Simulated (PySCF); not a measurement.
Species: C₉H₇ (charge -1).
Numbering: `[cH:1]1[cH:2][cH:3][c:4]2[cH-:5][cH:6][cH:7][c:8]2[cH:9]1` (hydrogens: H10 on C1; H11 on C2; H12 on C3; H13 on C5; H14 on C6; H15 on C7; H16 on C9)

The same species was optimised twice, with GFN2-xTB and with PBE0-D3(BJ)/def2-SVP (PySCF), and the same property calculations (PySCF, gas phase) were run on both structures.

```tsv
coordinate	GFN2-xTB	PBE0-D3(BJ)/def2-SVP	change
C4–C5 (Å)	1.400	1.417	+0.017
C7–C8 (Å)	1.400	1.417	+0.017
C5–C6 (Å)	1.393	1.409	+0.016
C6–C7 (Å)	1.393	1.409	+0.016
C8–C9 (Å)	1.397	1.410	+0.013
C3–C4 (Å)	1.397	1.410	+0.013
C1–C9 (Å)	1.376	1.389	+0.013
C2–C3 (Å)	1.376	1.389	+0.013
C1–C2 (Å)	1.404	1.416	+0.012
C4–C8 (Å)	1.450	1.460	+0.010
C2–C3–C4 (°)	119.8	120.4	+0.6
C1–C9–C8 (°)	119.8	120.4	+0.6
C4–C5–C6 (°)	107.7	107.3	-0.4
C6–C7–C8 (°)	107.7	107.3	-0.4
C1–C2–C3 (°)	120.9	120.6	-0.3
C5–C6–C7 (°)	110.0	110.3	+0.3
C2–C1–C9 (°)	120.9	120.6	-0.3
C4–C8–C9 (°)	119.3	119.0	-0.3
```

Rotational constants: A = 3939, B = 1659, C = 1167 MHz (GFN2-xTB) against A = 3874, B = 1623, C = 1144 MHz (PBE0-D3(BJ)/def2-SVP). Point groups within 0.08 Å: C2v and C2v.

On the GFN2-xTB structure: HOMO (eV) -0.03 [PBE0/pcSseg-1]; LUMO (eV) 4.64 [PBE0/pcSseg-1]; GIAO shielding of C1/C2 (mean) (ppm) 75.7 [PBE0/pcSseg-1]; GIAO shielding of C3/C9 (mean) (ppm) 67.1 [PBE0/pcSseg-1]; GIAO shielding of C4/C8 (mean) (ppm) 53.9 [PBE0/pcSseg-1]; GIAO shielding of C5/C7 (mean) (ppm) 93.5 [PBE0/pcSseg-1]; GIAO shielding of C6 (ppm) 66.8 [PBE0/pcSseg-1].

**Question.** What do these properties become on the PBE0-D3(BJ)/def2-SVP structure?

**Answer.** 
```
                                    property          level  on GFN2-xTB  on PBE0-D3(BJ)/def2-SVP  change
                                   HOMO (eV)  PBE0/pcSseg-1        -0.03                    -0.07   -0.04
                                   LUMO (eV)  PBE0/pcSseg-1         4.64                     4.53   -0.11
energy, GFN2-xTB geometry as zero (kcal/mol)  PBE0/pcSseg-1          0.0                     -0.6    -0.6
        GIAO shielding of C1/C2 (mean) (ppm)  PBE0/pcSseg-1         75.7                     73.0    -2.7
        GIAO shielding of C3/C9 (mean) (ppm)  PBE0/pcSseg-1         67.1                     64.2    -2.9
        GIAO shielding of C4/C8 (mean) (ppm)  PBE0/pcSseg-1         53.9                     50.4    -3.5
        GIAO shielding of C5/C7 (mean) (ppm)  PBE0/pcSseg-1         93.5                     90.4    -3.1
                  GIAO shielding of C6 (ppm)  PBE0/pcSseg-1         66.8                     63.5    -3.3
```

The heavy atoms differ by 0.020 Å rms after alignment. Among bonds between heavy atoms C4–C5, C5–C6, C6–C7 and C7–C8 change most and about equally (+0.016 to +0.017 Å). Changes are differences of the printed values. Neither structure is proved a minimum here. Isolated species at its PBE0-D3(BJ)/def2-SVP geometry, gas phase.

Wall-clock times with 16 atoms in the input: PBE0/pcSseg-1 NMR shielding (2 runs), 37 to 38 s each; PBE0-D3(BJ)/def2-SVP geometry optimisation, 70 s. They ran on one thread (processor not recorded). The times give a sense of scale, and aren't a controlled comparison.
